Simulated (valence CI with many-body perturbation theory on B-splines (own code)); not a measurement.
# Fl X: what each term of the Hamiltonian does

Calculated by configuration interaction combined with many-body perturbation theory (CI+MBPT): five valence electrons over a frozen Dirac-Fock core [Rn] 5f14, radial functions for each j: 7 s, 7 p, 8 d, 6 f, 4 g, 1 h, with the one-electron correlation potential Σ1 (screened to all orders), the two-electron term Σ2, the three-electron term Σ3, Breit, model QED; selected single and double excitations, second order for the rest, scaled by the run's own slope (own B-spline code, finite nucleus).

No measured spectrum was set against this ion. As an estimate, terms of the open shell hold to 2 to 4 % of their energy, and close levels can change places. Core correlation moves these levels by up to 16000 cm⁻¹, and in measured spectra 5 to 20 % of such shifts remained as error; rates that hang on mixing are uncertain with them. Among the levels kept, up to 850 cm⁻¹ of a level comes from second order outside the variational space, and about a tenth of that is noise between levels of different J, which matters for small intervals. Only levels of the ground parity were solved; by the run's estimate the other parity begins above the list, which can be wrong where configurations are misplaced. The start configuration was taken from a lighter ion of the sequence.

Each rung adds one term. CI alone is the Dirac-Coulomb CI over the frozen core; QED comes last and gives the full result, which names the levels. Energies are above (6d3/2^4 6d5/2) J=5/2 on the same rung, in cm⁻¹.

Levels are named by their leading jj configuration (3d3/2^4 stands for four electrons in 3d with j = 3/2), which in mixed levels can hold well under half, so a name can repeat and another be missing. Letters in brackets count levels of one name in rising energy.

```csv
Level,CI alone
(6d3/2^3 6d5/2^2) J=5/2 [a],29558
(6d3/2^3 6d5/2^2) J=7/2 [a],42388
(6d3/2^3 6d5/2^2) J=3/2 [a],42704
(6d3/2^3 6d5/2^2) J=11/2,45994
(6d3/2^3 6d5/2^2) J=9/2,49299
(6d3/2^3 6d5/2^2) J=5/2 [b],50206
(6d3/2^3 6d5/2^2) J=1/2,50622
(6d3/2^3 6d5/2^2) J=7/2 [b],56817
(6d3/2^3 6d5/2^2) J=3/2 [b],67501
(6d3/2^2 6d5/2^3) J=5/2 [a],70974
(6d3/2^2 6d5/2^3) J=7/2 [a],79042
(6d3/2^2 6d5/2^3) J=11/2,82140
(6d3/2^2 6d5/2^3) J=9/2 [a],82802
(6d3/2^2 6d5/2^3) J=1/2 [a],82652
(6d3/2^2 6d5/2^3) J=3/2 [a],85700
(6d3/2^2 6d5/2^3) J=5/2 [b],87282
```

(1) What do these energies become with core correlation, Breit and QED?

(2) How does the ionisation energy move along the ladder, and which term matters most?

## Answers

(1) (6d3/2^3 6d5/2^2) J=5/2 [a] 32212 (+2654); (6d3/2^3 6d5/2^2) J=7/2 [a] 44853 (+2465); (6d3/2^3 6d5/2^2) J=3/2 [a] 45825 (+3120); (6d3/2^3 6d5/2^2) J=11/2 48431 (+2437); (6d3/2^3 6d5/2^2) J=9/2 51715 (+2416); (6d3/2^3 6d5/2^2) J=5/2 [b] 53156 (+2950); (6d3/2^3 6d5/2^2) J=1/2 54420 (+3798); (6d3/2^3 6d5/2^2) J=7/2 [b] 59438 (+2621); (6d3/2^3 6d5/2^2) J=3/2 [b] 72051 (+4550); (6d3/2^2 6d5/2^3) J=5/2 [a] 76980 (+6005); (6d3/2^2 6d5/2^3) J=7/2 [a] 84665 (+5623); (6d3/2^2 6d5/2^3) J=11/2 87590 (+5450); (6d3/2^2 6d5/2^3) J=9/2 [a] 88352 (+5551); (6d3/2^2 6d5/2^3) J=1/2 [a] 89062 (+6411); (6d3/2^2 6d5/2^3) J=3/2 [a] 92638 (+6938); (6d3/2^2 6d5/2^3) J=5/2 [b] 93447 (+6165).

(2) CI alone 134.89, + Σ1 136.43, + Σ2 137.60, + Σ3 137.58, + Breit 137.58, + QED 137.59 eV. The largest step is Σ1, 1.54 eV.

The calculation behind this needed 11 min of wall time on one thread of Intel Xeon at 2.3 GHz. The host was shared, so the time is rough.
